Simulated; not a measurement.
Exchange energies: the exact (Fock) value of the Kohn-Sham orbitals and density-functional approximations, as 100 (|E| - |E exact|)/|E exact|, negative where the magnitude is too small. Species: Os3+ [Xe] 4f14 5d5; Tc2+ [Kr] 4d5; Hs2+ [Rn] 5f14 6d5 7s1; Ca [Ar] 4s2. Calculated with a radial shooting solver on a logarithmic mesh with Libxc functionals: non-relativistic Kohn-Sham, exchange-only B88, spin-polarised, spherical densities, point nucleus. Every spin shell is full or empty, so the densities are truly spherical. Functionals are evaluated on that one density, not self-consistently.

| functional | Os3+ | Tc2+ | Hs2+ | Ca |
|---|---|---|---|---|
| exact (hartree) | -316.157 | -124.009 | -560.952 | -35.1725 |
| LDA | -3.84 | -5.19 | -3.33 | -7.36 |
| PBE | -0.28 | -0.45 | -0.34 | -0.48 |
| revPBE | -0.19 | -0.28 | -0.28 | -0.14 |
| WC | -0.57 | -0.93 | -0.56 | -1.41 |
| AM05 | -3.62 | -4.80 | -3.18 | -6.53 |
| G96 | +0.53 | +0.32 | +0.47 | +0.13 |
| EV93 | -0.42 | -0.19 | -0.59 | +0.90 |
| SCAN | +0.11 | +0.20 | -0.04 | +0.28 |
| r2SCAN | -0.12 | -0.07 | -0.25 | -0.02 |
| Tao-Mo | -0.77 | -0.77 | -0.83 | -0.22 |
| TASK | -1.81 | -2.32 | -1.61 | -3.07 |

Cost: 4 timed runs behind this took 0.22 to 0.51 s of wall time each, on one thread (processor not recorded).
